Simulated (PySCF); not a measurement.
An unknown gives this computed stick spectrum. Level of theory: PySCF 2.14.0, density-fitted response routines, TDDFT B3LYP/def2-SVPD, vertical, gas phase, core orbitals frozen in the response. Geometries: PBE0-D3(BJ)/def2-SVP, one conformer each. Relativistic effects are left out although some hold elements past zinc.

```json
{"state": "S1", "E (eV)": "5.70", "λ (nm)": "217.6", "f": "0.0007"}
{"state": "S2", "E (eV)": "5.80", "λ (nm)": "213.7", "f": "0.0022"}
{"state": "S3", "E (eV)": "6.29", "λ (nm)": "197.3", "f": "0.0035"}
{"state": "S4", "E (eV)": "7.02", "λ (nm)": "176.7", "f": "0.047"}
{"state": "S5", "E (eV)": "7.04", "λ (nm)": "176.0", "f": "0.109"}
{"state": "S6", "E (eV)": "7.14", "λ (nm)": "173.5", "f": "0.040"}
```

Question: Which structure fits? All have the formula C6H9Br.
A. `C=C1[C@@H](Br)[C@@H]1CC`
B. `C=C(Br)C(=C)CC`
C. `C=C1CCC[C@@H]1Br`
D. `[C@@H]12C[C@@H]1C[C@@]2(C)Br`
E. `BrC1=CCCCC1`

Answer: D. Its S1, at 5.70 eV, is the highest among the candidates; the nearest of the others has S1 at 5.29 eV. S1 is HOMO→LUMO (98%). Löwdin shares by element: HOMO bromine 57%, carbon 25% or more (atoms not listed hold the other 18%); LUMO bromine 52%, carbon 26% or more (atoms not listed hold the other 22%). At the same level the other candidates give, for their lowest levels:
- `C=C1CCC[C@@H]1Br`: 5.09 eV (f 0.052); 5.27 eV (f 0.001); 5.75 eV (f 0.133); 6.40 eV (f 0.043); 6.75 eV (f 0.011); HOMO -7.00, LUMO -1.21 eV
- `C=C(Br)C(=C)CC`: 5.11 eV (f 0.153); 5.36 eV (f 0.008); 5.38 eV (f 0.005); 5.55 eV (f 0.206); 6.25 eV (f 0.001); HOMO -6.76, LUMO -1.50 eV
- `BrC1=CCCCC1`: 5.29 eV (f 0.000); 5.96 eV (f 0.155); 6.31 eV (f 0.065); 6.46 eV (f 0.002); 6.47 eV (f 0.002); HOMO -6.60, LUMO -0.22 eV
- `C=C1[C@@H](Br)[C@@H]1CC`: 4.99 eV (f 0.012); 5.29 eV (f 0.006); 6.13 eV (f 0.207); 6.31 eV (f 0.020); 6.53 eV (f 0.021); HOMO -7.22, LUMO -1.20 eV

Timing: 5 timed runs behind this (TDDFT B3LYP/def2-SVPD; inputs of 16 atoms) took 53 s to 2 min of wall time each (median 71 s), on one thread of Arm Neoverse V2 (where recorded). Some hosts were shared with other jobs.
